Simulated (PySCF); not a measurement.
Isomers of C6H9FO2. Theory: PySCF 2.14.0, density-fitted response routines, TDDFT wB97X-D/def2-SVPD, vertical, gas phase, core orbitals frozen in the response. Geometries: PBE0-D3(BJ)/def2-SVP; one conformer of each isolated species. Triplets are in the Tamm–Dancoff approximation. 'Strongest' means the level of largest summed f among the lowest 10 singlets; it needn't be the same kind of state in each.

Problem. Rank by computed HOMO energy, highest first.
A. `CO[C@@H]1C=COC[C@@H]1F`
B. `F[C@@]1(C2CC2)COCO1`
C. `C[C@@H]1OCCC(=O)[C@@H]1F`
D. `C=C(O[C@H](C)F)C(C)=O`

Solution. A (-8.76 eV), D (-9.29 eV), C (-9.48 eV), B (-9.81 eV).

| SMILES | HOMO (eV) | f (strongest) | f (S1) | T1 (eV) | strongest (eV) | S1 mainly |
| --- | --- | --- | --- | --- | --- | --- |
| CO[C@@H]1C=COC[C@@H]1F | -8.76 | 0.23 | 0.230 | 4.34 | 6.67 | H→L (81%) |
| C=C(O[C@H](C)F)C(C)=O | -9.29 | 0.15 | 0.000 | 3.40 | 5.38 | H-1→L (86%) |
| C[C@@H]1OCCC(=O)[C@@H]1F | -9.48 | 0.07 | 0.000 | 3.65 | 8.38 | H→L (95%) |
| F[C@@]1(C2CC2)COCO1 | -9.81 | 0.04 | 0.010 | 7.78 | 9.30 | H→L (61%) |

H and L stand for HOMO and LUMO.

- `CO[C@@H]1C=COC[C@@H]1F`: Löwdin shares by element: HOMO carbon 55% or more, oxygen 29% (atoms not listed hold the other 17%); LUMO carbon 59% or more, oxygen 10% or more (atoms not listed hold the other 30%).
- `C=C(O[C@H](C)F)C(C)=O`: Löwdin shares by element: HOMO carbon 56% or more, oxygen 31%; LUMO carbon 60% or more, oxygen 22% or more (atoms not listed hold the other 18%).
- `C[C@@H]1OCCC(=O)[C@@H]1F`: S1 has the pattern of n→π* at C=O.
- `F[C@@]1(C2CC2)COCO1`: Löwdin shares by element: HOMO oxygen 52%, carbon 19% or more (atoms not listed hold the other 28%); LUMO carbon 31% or more, hydrogen 9% or more (atoms not listed hold the other 60%).

Run times: 4 timed runs behind this (TDDFT wB97X-D/def2-SVPD; inputs of 18 atoms) took 10 to 15 min of wall time each, on one thread of Arm Neoverse N1 or Intel Xeon at 2.5 GHz. The hosts were shared, so the times are rough.
